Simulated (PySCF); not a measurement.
**Ionisation energy of Po⁴⁶⁺ by level of theory**

Po⁴⁶⁺ [Kr] 4d2 (3F) → Po⁴⁷⁺ [Kr] 4d1 (2D), as a difference of total energies. Calculation: PySCF 2.14, in an even-tempered Gaussian basis (18 s from 5.6 bohr⁻², ratio 2.5; 14 p from 7.3 bohr⁻², ratio 2.5; 8 d from 7.3 bohr⁻², ratio 2.5; 4 f from 30 bohr⁻², ratio 2.7; 3 g from 45 bohr⁻², ratio 2.7); scalar relativity by spin-free X2C-1e. Correlated levels: outer shells: [Ar] 3d10 frozen; virtual orbitals above 40 to 60 times the deepest correlated orbital energy dropped. The calculations carry no spin-orbit coupling.

```json
{"method": "UHF", "ionisation energy (eV)": "2395.5"}
{"method": "LDA", "ionisation energy (eV)": "2396.9"}
{"method": "PBE", "ionisation energy (eV)": "2397.2"}
{"method": "PBE0", "ionisation energy (eV)": "2397.2"}
{"method": "r2SCAN", "ionisation energy (eV)": "2397.1"}
{"method": "MP2 (outer shells)", "ionisation energy (eV)": "2395.2"}
{"method": "SCS-MP2 (outer shells)", "ionisation energy (eV)": "2395.2"}
```

Spin-orbit coupling is strong in these open shells (close to jj coupling). The scalar numbers leave it out and a first-order estimate fails, so it can dominate the gap to the real levels.

Breit and QED terms and the two-electron picture change are absent.

For comparison: 2414 ± 4 eV (theoretical estimate listed by NIST; NIST Atomic Spectra Database, ionization energies).
